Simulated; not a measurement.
Species: Fr I. Configuration: [Rn] 6d1 (not the ground configuration). Method: scalar-relativistic Kohn-Sham, r2SCAN, spin-polarised, spherical densities, finite nucleus; open shells are filled with parallel spins first (spin-orbit coupling, left out, can overturn this in heavy ions); meta-GGA in the generalised Kohn-Sham scheme; Fermi nuclear charge, rms radius 5.6951 fm; computed with a radial shooting solver on a logarithmic mesh with Libxc functionals.

Local quantities along the radius. ELF = 1/(1 + alpha^2) is the electron localisation function; alpha = (tau - tau_W)/tau_unif compares the Pauli kinetic energy density with that of the uniform gas (summed over spins); 4 pi r^2 rho is in e/bohr; -r V(r) is the screened charge that the Kohn-Sham potential of spin up presents (atomic units). tau is taken from the large components.

r (bohr)    ELF    alpha  4 pi r^2 rho  -r V(r)
0.00115   0.999  0.02300         20.01    86.38
0.00136   0.999  0.02476         25.02    86.26
0.001609  0.999  0.02700         31.05    86.11
0.001918  0.999  0.03004         38.60    85.93
0.002269  0.999  0.03385         47.04    85.72
0.002706  0.998  0.03917         57.16    85.46
0.003201  0.998  0.04609         67.90    85.17
0.003787  0.997  0.05566         79.38    84.83
0.004516  0.995  0.07002         91.64    84.42
0.005342  0.992  0.09023         102.8    83.95
0.00637   0.985   0.1226         112.9    83.39
0.007535  0.972   0.1712         119.8    82.77
0.008913  0.941   0.2493         123.3    82.06
0.01063   0.871   0.3842         122.9    81.19
0.01257   0.741   0.5915         119.0    80.20
0.01499   0.549   0.9067         113.4    78.96
0.01774   0.395    1.238         109.5    77.67
0.02098   0.334    1.411         110.4    76.29
0.02502   0.382    1.271         119.3    74.58
0.02959   0.515   0.9713         134.8    72.83
0.03529   0.663   0.7127         153.6    70.75
0.04174   0.738   0.5966         166.1    68.50
0.04938   0.724   0.6172         166.7    65.99
0.05888   0.600   0.8163         154.2    63.07
0.06965   0.423    1.169         138.5    60.02
0.08306   0.350    1.363         132.2    56.55
0.09825   0.458    1.088         142.0    53.26
0.1162    0.635   0.7583         156.8    49.73
0.1386    0.711   0.6381         156.8    45.75
0.1639    0.614   0.7937         134.2    41.74
0.1939    0.374    1.293         105.1    37.59
0.2313    0.308    1.500         93.57    33.24
0.2736    0.515   0.9696         103.6    29.51
0.3262    0.700   0.6548         111.5    25.51
0.3859    0.699   0.6566         97.24    21.81
0.4565    0.538   0.9265         68.77    18.42
0.5443    0.330    1.425         44.63    15.26
0.6439    0.373    1.296         35.08    12.75
0.7678    0.601   0.8143         31.46    10.50
0.9083    0.662   0.7141         25.98    8.486
1.074     0.545   0.9137         18.37    6.745
1.281     0.375    1.292         11.83    5.198
1.516     0.374    1.295         8.383    4.133
1.807     0.565   0.8773         6.460    3.254
2.138     0.719   0.6257         4.864    2.577
2.529     0.732   0.6053         3.194    2.054
3.016     0.583   0.8459         1.704    1.526
3.567     0.265    1.664        0.7863    1.115
4.254     0.054    4.182        0.3225   0.9160
5.032     0.025    6.226        0.1651   0.7948
5.952     0.033    5.407        0.1194   0.7101
7.098     0.045    4.585        0.1023   0.6539
8.396     0.049    4.424       0.08664   0.6106
10.01     0.043    4.732       0.06516   0.5657
11.84     0.031    5.635       0.04236   0.5138
14.01     0.017    7.709       0.02238   0.4417
16.71     0.006    12.90      0.008667   0.3402
19.76     0.001    25.96      0.002568   0.2319
23.57     0.000    68.50     0.0005023   0.1306

On this mesh the ELF has minima near r = 0.021, 0.083, 0.23, 0.54, 1.5 bohr, which separate the shells, and maxima near 0.042 (0.74), 0.14 (0.71), 0.33 (0.70), 0.91 (0.66), 2.5 (0.73).

The calculation behind this needed 0.41 s on one thread (processor not recorded).
